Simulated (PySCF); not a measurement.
Harmonic spectrum computed at PBE0 in the def2-TZVP basis family (core potentials from Rb on, PySCF, no spin–orbit coupling):

| symmetry | ω (cm⁻¹) | IR (km/mol, summed over degenerate members) |
| --- | --- | --- |
| π | 274 | 0.1 |
| σ+ | 364 | 1.6 |
| σ+ | 1350 | 364 |

Task: Which molecule gave it? In each, all ligands are bound to the one heavy central atom.
A. AlSI (singlet)
B. PSI (singlet)
C. BSI (singlet)
D. GaSI (singlet)
E. YSI (singlet)

Result: C. It has C∞v symmetry with B–I 2.038 Å, B–S 1.606 Å.

Cost: 5 timed runs behind this needed 22 s to 2.5 min of wall time each (median 40 s), on 2 to 4 threads of Arm Neoverse V1 or Intel Xeon 6975P-C (Granite Rapids), where recorded. Some shared hosts.
